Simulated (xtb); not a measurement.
Al2Br2Cl4, singlet, from a rough starting geometry (GFN-xTB shapes and energies of metal compounds can be far from the true ones).

xtb was given this input:
```
$ xtb mol.xyz --gfn 2 --opt vtight --json

# file mol.xyz
8

Al     1.76399734    -0.00115255     0.01318054
Al    -1.74067619    -0.02630085     0.00658990
Br    -0.06228837     1.83385369    -0.06270484
Cl     2.50125596    -0.00360585     1.84380747
Cl     2.51178129     0.04339625    -1.88045929
Br     0.08236627    -1.83182301    -0.01399098
Cl    -2.47174361    -0.01074994     1.84341391
Cl    -2.47833850    -0.00372136    -1.83131179
```

Task: What does this run give for the HOMO-LUMO gap, total energy at the end of the optimisation, dipole moment?

Result: 
| Quantity | Result |
|---|---|
| HOMO-LUMO gap | 6.16 eV |
| total energy at the end of the optimisation | -28.9537 Eh |
| dipole moment | 1.66 D |
